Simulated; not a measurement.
Values are calculated unless marked as measured or tabulated.
Species: Lr3+. Configuration: [Rn] 5f14. Level of theory: Dirac Kohn-Sham, PBE, spin-unpolarised, spherical densities, finite nucleus; Fermi nuclear charge, rms radius 5.95 fm (estimated from 0.836 A^(1/3) + 0.57 fm) (a radial shooting solver on a logarithmic mesh with Libxc functionals). Some entries of the table are withheld. Estimate them.

orbital  occ.  eigenvalue (eV)  <r^2> (bohr^2)
1s1/2       2        -153277.0       0.0001871
2s1/2       2        -29963.87        0.002700
2p1/2       2              (1)             (2)
2p3/2       4              (3)             (4)
3s1/2       2        -7843.304         0.01760
3p1/2       2        -7418.861         0.01557
3p3/2       4        -5799.455         0.02157
3d3/2       4        -5132.981         0.01594
3d5/2       6        -4829.456         0.01750
4s1/2       2        -2141.814         0.07984
4p1/2       2        -1941.135             (5)
4p3/2       4        -1495.744             (6)
4d3/2       4        -1180.198             (7)
4d5/2       6        -1102.589             (8)
4f5/2       6        -686.8233         0.09570
4f7/2       8        -664.8887         0.09912
5s1/2       2        -520.0930          0.3217
5p1/2       2        -435.3369          0.3401
5p3/2       4        -317.0933          0.4501
5d3/2       4        -193.2876             (9)
5d5/2       6        -175.9854            (10)
6s1/2       2         -95.8839           1.542
6p1/2       2         -69.9399           1.887
6p3/2       4         -51.2102           2.733
5f5/2       6         -38.6809           1.134
5f7/2       8         -36.0120           1.215

Answer. 
(1) 2p1/2 eigenvalue (eV): -29066.38
(2) 2p1/2 <r^2> (bohr^2): 0.001800
(3) 2p3/2 eigenvalue (eV): -22236.28
(4) 2p3/2 <r^2> (bohr^2): 0.002952
(5) 4p1/2 <r^2> (bohr^2): 0.07835
(6) 4p3/2 <r^2> (bohr^2): 0.1035
(7) 4d3/2 <r^2> (bohr^2): 0.1000
(8) 4d5/2 <r^2> (bohr^2): 0.1075
(9) 5d3/2 <r^2> (bohr^2): 0.5360
(10) 5d5/2 <r^2> (bohr^2): 0.5805

Time and hardware: the calculation behind this took 0.15 s of wall time on one thread (processor not recorded).
